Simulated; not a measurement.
All values below come from an electronic-structure code with frozen-core CCSD(T)/cc-pVTZ // PBE0-D4/def2-TZVP.

Input:
```yaml
crystal:
  periodic: [false, false, false]
  atoms:
    - { symbol: C, position_ang: [1.848901, 0.752193, -0.203546] }
    - { symbol: N, position_ang: [0.61677, 0.89308, -0.409113] }
    - { symbol: Si, position_ang: [-0.501202, -0.451739, -0.47887] }
    - { symbol: N, position_ang: [-1.797177, -0.336419, 0.62767] }
    - { symbol: H, position_ang: [2.513983, 1.624116, -0.170865] }
    - { symbol: H, position_ang: [2.342095, -0.222318, -0.045341] }
    - { symbol: H, position_ang: [0.225953, -1.722085, -0.183159] }
    - { symbol: H, position_ang: [-1.05711, -0.438416, -1.852898] }
    - { symbol: H, position_ang: [-2.506679, 0.368206, 0.506886] }
    - { symbol: H, position_ang: [-1.647234, -0.535037, 1.603435] }
basis:
  gaussian: { orbitals: cc-pVTZ }
correlation:
  method: ccsd_t
```

Output:

```
Functional definition: HF
1187 factors; integrals over basis functions are off by at most 1.2e-3 eV
mean field evaluation 1: about -11949.4984 eV, gradient 4.2e1 eV
mean field evaluation 2: about -11949.7282 eV, gradient 4.2e1 eV
mean field evaluation 4: about -11953.5897 eV, gradient 4.1e0 eV
mean field evaluation 8: about -11953.6505 eV, gradient 3.1e-1 eV
mean field evaluation 16: about -11949.4970 eV, gradient 4.2e1 eV
mean field -11953.65156050 eV, -439.2885923723 hartree, gradient 4.8e-6 eV, S^2 0.000000; 0 other end points of the search recorded, 0 dependent functions left out
8 core orbitals not correlated
reference -11953.65156050 eV, -439.2885923723 hartree; 12, 12 occupied and 188, 188 virtual orbitals, 1187 factors
second order -19.04170618 eV of doubles, -0.00000000 eV of singles
cycle   1  -19.39467358 eV  change   -3.5e-1 eV  update   9.4e-2
cycle   2  -19.90951524 eV  change   -5.1e-1 eV  update   2.9e-2
cycle   3  -20.01105034 eV  change   -1.0e-1 eV  update   1.4e-2
cycle   4  -20.00225286 eV  change    8.8e-3 eV  update   3.6e-3
cycle   5  -20.00278329 eV  change   -5.3e-4 eV  update   1.9e-3
cycle   6  -20.00347854 eV  change   -7.0e-4 eV  update   5.4e-4
cycle   7  -20.00330660 eV  change    1.7e-4 eV  update   2.5e-4
cycle   8  -20.00325405 eV  change    5.3e-5 eV  update   1.0e-4
cycle   9  -20.00327234 eV  change   -1.8e-5 eV  update   5.4e-5
cycle  10  -20.00325093 eV  change    2.1e-5 eV  update   2.9e-5
perturbative correction -0.82553106 eV, -0.0303377067 hartree
Total energy: -11974.48034248 eV, -440.0540359920 hartree
```

Cost: roughly 2.8 core-minutes.
